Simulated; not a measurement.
Bh I, configuration [Rn] 5f14 6d4 7s2 7p1 (not the ground configuration). Method: Dirac Kohn-Sham, PBE, spin-unpolarised, spherical densities, finite nucleus; open shells are shared between the two j in proportion to 2j + 1; Fermi nuclear charge, rms radius 5.97 fm (estimated from 0.836 A^(1/3) + 0.57 fm); computed with a radial shooting solver on a logarithmic mesh with Libxc functionals.

Unscreened Slater integrals over Kohn-Sham orbitals (cm^-1). Large and small components are both included.

| integral | value |
|---|---|
| F0(7p3/2,7p3/2) | 41026 |
| F2(7p3/2,7p3/2) | 21454 |
| F0(7p3/2,7p1/2) | 46421 |
| G2(7p3/2,7p1/2) | 21186 |
| F0(7p3/2,6d5/2) | 51379 |
| F2(7p3/2,6d5/2) | 16572 |
| G1(7p3/2,6d5/2) | 9528.3 |
| G3(7p3/2,6d5/2) | 6931.9 |
| F0(7p3/2,6d3/2) | 51868 |
| F2(7p3/2,6d3/2) | 15343 |
| G1(7p3/2,6d3/2) | 7257.5 |
| G3(7p3/2,6d3/2) | 5575.7 |
| F0(7p1/2,7p1/2) | 55352 |
| F0(7p1/2,6d5/2) | 65645 |
| G3(7p1/2,6d5/2) | 15930 |
| F0(7p1/2,6d3/2) | 66723 |
| G1(7p1/2,6d3/2) | 20067 |
| F0(6d5/2,6d5/2) | 91806 |
| F2(6d5/2,6d5/2) | 47565 |
| F4(6d5/2,6d5/2) | 31304 |
| F0(6d5/2,6d3/2) | 95367 |
| F2(6d5/2,6d3/2) | 49386 |
| G2(6d5/2,6d3/2) | 49153 |
| G4(6d5/2,6d3/2) | 32435 |
| F0(6d3/2,6d3/2) | 99401 |
| F2(6d3/2,6d3/2) | 51859 |

The run behind this needed 0.22 s on one thread (processor not recorded).
